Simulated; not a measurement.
Relaxed structures of C$_{3}$H$_{3}$B, singlet (PBE0-D4/def2-TZVP; forces vanish, vibrations not checked; lower isomers may exist, and structures with a doubtful reference or unclear bonds are left out; Å). Program: an electronic-structure code. Basis: def2-TZVPP. Cores are frozen in the correlated methods.

Rank them by CCSD(T) energy, lowest first, and give each one's height above the lowest. Links in brackets join atoms within 1.22 times the sum of their covalent radii (1.1 for two metals). (Judge from chemistry; the value comes from the calculation.)
A.
C₃H₃B ([BH][C]1[CH][CH]1)
```
7
angstrom
B 1.1221 -1.2839 -0.2949
C -0.4206 0.7369 0.7943
C 0.2399 -0.2704 -0.0521
C -0.8118 0.6882 -0.4300
H -1.4254 1.0244 -1.2467
H -0.4555 1.1453 1.7885
H 1.8798 -2.1543 -0.5037
```
B.
C₃H₃B ([CH]1[B]2[CH2][C]12)
```
7
angstrom
B 0.0314 0.0868 -0.4926
C -0.4306 0.4479 0.8332
C 0.6177 -0.3728 0.9809
C 1.2258 -0.8483 -0.2995
H 2.2307 -0.4877 -0.5001
H -1.1038 0.9745 1.4845
H 1.1173 -1.9102 -0.5007
```
C.
C₃H₃B ([BH][CH][C][CH])
```
7
angstrom
B -1.2206 1.0985 -0.4760
C -0.3452 0.5234 0.4344
C 0.5579 -0.5241 0.1588
C 1.3299 -1.4188 -0.0748
H -1.9741 1.6095 -1.2171
H -0.3607 0.9202 1.4522
H 2.0127 -2.2087 -0.2776
```

The calculation gives: B (0.00 kcal/mol), C (8.40 kcal/mol), A (34.75 kcal/mol). Heights count from the lowest.

The T1 diagnostic stays at or below 0.016. The restricted Hartree–Fock reference is unstable towards an unrestricted one at one or more of these structures.

For scale, one of the runs: CCSD(T)/def2-TZVPP, 166 basis functions, launched by `dft run in.yaml --threads 2 --pin off --events-out ev --progress --plain --max-ram 4352MiB`. Time: 33 s of wall clock on 2 CPU threads of an Intel Xeon Platinum 8259CL; the host was shared. Peak host memory: 1.4 GiB.
